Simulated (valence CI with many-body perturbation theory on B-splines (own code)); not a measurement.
Forbidden lines of Ra49+

Level of theory: relativistic CI+MBPT: three valence electrons over a frozen Dirac-Fock core [Kr], a basis of 7 s, 7 p, 8 d, 6 f, 4 g, 1 h functions for each j, with the one-electron correlation potential Σ1 (screened to all orders), the two-electron term Σ2, the three-electron term Σ3, Breit, model QED; selected single and double excitations, second order for the rest, scaled by the run's own slope (own B-spline code, finite nucleus).

The last digits are not significant, and no measured levels were compared; by estimate large intervals hold to a few tenths of a per cent, small ones and those within an open d or f shell to about a per cent. The list stops below the first excitations out of the core.

Lines 1 to 50 of 51 in falling wavelength, among levels below 1366400 cm⁻¹, chosen from the decays that carry over 1 % of a level's rate. Wavelengths and rates use the calculated energies. Electric multipoles are in the length gauge, E1 and E2 with the static RPA response of the core. S is in atomic units (e²a₀⁴ for E2 and M2, e²a₀⁶ for E3), for M1 in squared Bohr magnetons. Weak lines are less certain than strong ones. Lines between different terms over intervals too small for the method are left out, as are lines whose strength nearly cancels. The highest levels of a list are the least certain.

Levels are named by their leading jj configuration (3d3/2^4 stands for four electrons in 3d with j = 3/2), which in mixed levels can hold well under half, so a name can repeat and another be missing. Letters in brackets count levels of one name in rising energy.

```csv
λ vac (Å),Upper,Lower,Type,A (s⁻¹),S (a.u.)
2330,(4d3/2^2 4d5/2) J=9/2,(4d3/2^2 4d5/2) J=5/2 [a],E2,2.10e-04,1.29e-04
2318,(4d3/2^2 4d5/2) J=7/2,(4d3/2^2 4d5/2) J=5/2 [a],M1,8.73e+02,3.22e+00
1049,(4d3/2^2 4d5/2) J=5/2 [b],(4d3/2^2 4d5/2) J=7/2,M1,9.42e+02,2.42e-01
862.1,(4d3/2^2 4d5/2) J=5/2 [b],(4d3/2^2 4d5/2) J=3/2,M1,3.55e+03,5.05e-01
722.1,(4d3/2^2 4d5/2) J=5/2 [b],(4d3/2^2 4d5/2) J=5/2 [a],M1,1.31e+03,1.10e-01
362.6,(4d5/2^3) J=3/2,(4d3/2 4d5/2^2) J=3/2 [b],M1,5.40e+04,3.82e-01
361.9,(4d3/2 4d5/2^2) J=3/2 [a],(4d3/2^2 4d5/2) J=5/2 [b],M1,4.24e+04,2.98e-01
343.5,(4d3/2 4d5/2^2) J=5/2 [a],(4d3/2^2 4d5/2) J=5/2 [b],M1,2.17e+05,1.96e+00
315.7,(4d5/2^3) J=5/2,(4d3/2 4d5/2^2) J=3/2 [b],M1,1.23e+05,8.60e-01
302.7,(4d3/2 4d5/2^2) J=5/2 [b],(4d3/2^2 4d5/2) J=5/2 [b],M1,2.77e+05,1.71e+00
301.8,(4d3/2 4d5/2^2) J=7/2 [b],(4d3/2^2 4d5/2) J=5/2 [b],M1,7.40e+04,6.03e-01
299.5,(4d3/2 4d5/2^2) J=7/2 [a],(4d3/2^2 4d5/2) J=7/2,M1,2.98e+05,2.38e+00
295.9,(4d5/2^3) J=9/2,(4d3/2 4d5/2^2) J=11/2,M1,6.56e+04,6.30e-01
293.0,(4d3/2^2 4d5/2) J=5/2 [a],(4d3/2^3) J=3/2,M1,8.99e+05,5.03e+00
281.6,(4d3/2 4d5/2^2) J=9/2,(4d3/2^2 4d5/2) J=7/2,M1,3.36e+05,2.78e+00
281.4,(4d3/2 4d5/2^2) J=9/2,(4d3/2^2 4d5/2) J=9/2,M1,5.86e+05,4.84e+00
280.0,(4d5/2^3) J=3/2,(4d3/2 4d5/2^2) J=5/2 [b],M1,6.27e+04,2.04e-01
274.9,(4d3/2^2 4d5/2) J=3/2,(4d3/2^3) J=3/2,M1,7.04e+05,2.17e+00
270.3,(4d3/2 4d5/2^2) J=3/2 [a],(4d3/2^2 4d5/2) J=1/2,M1,1.87e+05,5.47e-01
265.7,(4d5/2^3) J=9/2,(4d3/2 4d5/2^2) J=9/2,M1,7.17e+05,4.98e+00
265.2,(4d3/2 4d5/2^2) J=7/2 [a],(4d3/2^2 4d5/2) J=5/2 [a],M1,1.27e+06,7.02e+00
261.5,(4d3/2 4d5/2^2) J=1/2,(4d3/2^2 4d5/2) J=1/2,M1,1.10e+06,1.47e+00
260.1,(4d3/2^2 4d5/2) J=7/2,(4d3/2^3) J=3/2,E2,6.01e+02,5.11e-03
259.0,(4d3/2^2 4d5/2) J=1/2,(4d3/2^3) J=3/2,M1,2.62e+05,3.38e-01
258.8,(4d3/2 4d5/2^2) J=5/2 [a],(4d3/2^2 4d5/2) J=7/2,M1,3.75e+04,1.45e-01
254.9,(4d3/2 4d5/2^2) J=3/2 [a],(4d3/2^2 4d5/2) J=3/2,M1,1.07e+06,2.63e+00
253.9,(4d3/2 4d5/2^2) J=11/2,(4d3/2^2 4d5/2) J=9/2,M1,3.60e+05,2.62e+00
252.2,(4d5/2^3) J=3/2,(4d3/2 4d5/2^2) J=5/2 [a],M1,6.05e+05,1.44e+00
251.8,(4d5/2^3) J=5/2,(4d3/2 4d5/2^2) J=7/2 [b],M1,2.07e+05,7.34e-01
251.5,(4d5/2^3) J=9/2,(4d3/2 4d5/2^2) J=7/2 [a],M1,1.01e+06,5.96e+00
251.2,(4d5/2^3) J=5/2,(4d3/2 4d5/2^2) J=5/2 [b],M1,3.29e+05,1.16e+00
250.7,(4d5/2^3) J=3/2,(4d3/2 4d5/2^2) J=1/2,M1,4.60e+05,1.07e+00
247.1,(4d3/2 4d5/2^2) J=1/2,(4d3/2^2 4d5/2) J=3/2,M1,7.10e+04,7.95e-02
245.6,(4d3/2 4d5/2^2) J=5/2 [a],(4d3/2^2 4d5/2) J=3/2,M1,6.26e+05,2.06e+00
243.2,(4d5/2^3) J=3/2,(4d3/2 4d5/2^2) J=3/2 [a],M1,6.99e+05,1.49e+00
242.8,(4d3/2 4d5/2^2) J=3/2 [b],(4d3/2^2 4d5/2) J=5/2 [b],M1,5.72e+05,1.21e+00
241.1,(4d3/2 4d5/2^2) J=3/2 [a],(4d3/2^2 4d5/2) J=5/2 [a],M1,4.65e+05,9.65e-01
234.9,(4d3/2 4d5/2^2) J=5/2 [b],(4d3/2^2 4d5/2) J=7/2,M1,2.76e+05,7.94e-01
234.3,(4d3/2 4d5/2^2) J=7/2 [b],(4d3/2^2 4d5/2) J=7/2,M1,1.96e+05,7.46e-01
234.2,(4d3/2 4d5/2^2) J=7/2 [b],(4d3/2^2 4d5/2) J=9/2,M1,1.56e+05,5.93e-01
232.8,(4d3/2 4d5/2^2) J=5/2 [a],(4d3/2^2 4d5/2) J=5/2 [a],M1,1.03e+05,2.88e-01
228.6,(4d5/2^3) J=5/2,(4d3/2 4d5/2^2) J=5/2 [a],M1,5.59e+05,1.49e+00
221.1,(4d5/2^3) J=5/2,(4d3/2 4d5/2^2) J=3/2 [a],M1,6.29e+05,1.51e+00
213.3,(4d3/2 4d5/2^2) J=5/2 [b],(4d3/2^2 4d5/2) J=5/2 [a],M1,2.41e+04,5.20e-02
212.8,(4d3/2 4d5/2^2) J=7/2 [b],(4d3/2^2 4d5/2) J=5/2 [a],M1,2.93e+04,8.39e-02
208.4,(4d3/2^2 4d5/2) J=5/2 [b],(4d3/2^3) J=3/2,M1,6.82e+04,1.37e-01
208.4,(4d3/2^2 4d5/2) J=5/2 [b],(4d3/2^3) J=3/2,E2,9.48e+02,2.00e-03
204.1,(4d5/2^3) J=5/2,(4d3/2 4d5/2^2) J=7/2 [a],M1,3.31e+05,6.26e-01
197.8,(4d3/2 4d5/2^2) J=3/2 [b],(4d3/2^2 4d5/2) J=1/2,M1,1.29e+04,1.48e-02
189.5,(4d3/2 4d5/2^2) J=3/2 [b],(4d3/2^2 4d5/2) J=3/2,M1,8.58e+04,8.65e-02
```

Timing: the calculation behind this took 41 s of wall time on one thread of Intel Xeon at 2.3 GHz. The host was shared, so the time is rough.
